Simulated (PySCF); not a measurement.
C3H8O2Si. Atoms are numbered in the order given.

```xyz
14

O      2.6650    -0.0358     0.5299
C      1.7645     0.0788    -0.5731
Si     0.0238     0.4401     0.0896
C     -1.0663    -0.9477     0.7995
O     -2.1837    -0.4638     0.0157
C     -1.5649     0.3967    -0.9672
H      2.7204     0.8334     0.9497
H      2.1037     0.8259    -1.3218
H      1.7761    -0.8941    -1.0931
H      0.1518     1.6394     0.9806
H     -0.7752    -1.9765     0.5031
H     -1.3245    -0.9638     1.8717
H     -2.1626     1.3129    -1.1127
H     -1.4727    -0.1084    -1.9511
```

Geometry: r2SCAN-D4/def2-SVP. The structure was generated by enumeration, and PubChem lists no compound with its InChIKey, so it may never have been made. The values are those of a single conformer.

These are PBE0/def2-TZVP run with PySCF values and carry that method's errors.

Atomic charges (e):

```tsv
atom	meta-Löwdin	IAO	Mulliken	Löwdin
O1	-0.53	…	-0.43	-0.05
C2	-0.24	-0.34	-0.16	-0.47
Si3	0.72	0.88	0.23	0.33
C4	-0.24	…	-0.17	-0.40
O5	-0.40	-0.42	-0.26	0.12
C6	-0.24	…	-0.18	-0.40
H7	0.34	…	0.31	0.17
H8	0.11	0.13	0.12	0.12
H9	0.13	0.16	0.13	0.13
H10	-0.11	…	-0.03	-0.03
H11	0.11	0.14	0.10	0.12
H12	0.12	0.15	0.12	0.12
H13	0.12	0.15	0.12	0.12
H14	0.11	0.13	0.10	0.12
```

Fill in the missing entries. (Estimate from the structure and the level; the computed values follow.)


- O1, IAO: -0.55
- C4, IAO: -0.33
- C6, IAO: -0.33
- H7, IAO: 0.36
- H10, IAO: -0.13

Give the Mayer and Wiberg (Löwdin basis) orders of the bonds. (Estimate from the structure and the level; the computed values follow.)


```json
[
 {"bond": "O1–C2", "Mayer": "0.98", "Wiberg": "1.57"},
 {"bond": "C2–Si3", "Mayer": "0.99", "Wiberg": "1.13"},
 {"bond": "Si3–C4", "Mayer": "0.99", "Wiberg": "1.08"},
 {"bond": "C4–O5", "Mayer": "0.98", "Wiberg": "1.42"},
 {"bond": "Si3–C6", "Mayer": "0.97", "Wiberg": "1.07"},
 {"bond": "O5–C6", "Mayer": "0.99", "Wiberg": "1.43"},
 {"bond": "O1–H7", "Mayer": "0.89", "Wiberg": "1.02"},
 {"bond": "C2–H8", "Mayer": "0.93", "Wiberg": "0.89"},
 {"bond": "C2–H9", "Mayer": "0.94", "Wiberg": "0.88"},
 {"bond": "Si3–H10", "Mayer": "0.94", "Wiberg": "0.89"},
 {"bond": "C4–H11", "Mayer": "0.93", "Wiberg": "0.90"},
 {"bond": "C4–H12", "Mayer": "0.95", "Wiberg": "0.91"},
 {"bond": "C6–H13", "Mayer": "0.95", "Wiberg": "0.91"},
 {"bond": "C6–H14", "Mayer": "0.93", "Wiberg": "0.90"}
]
```
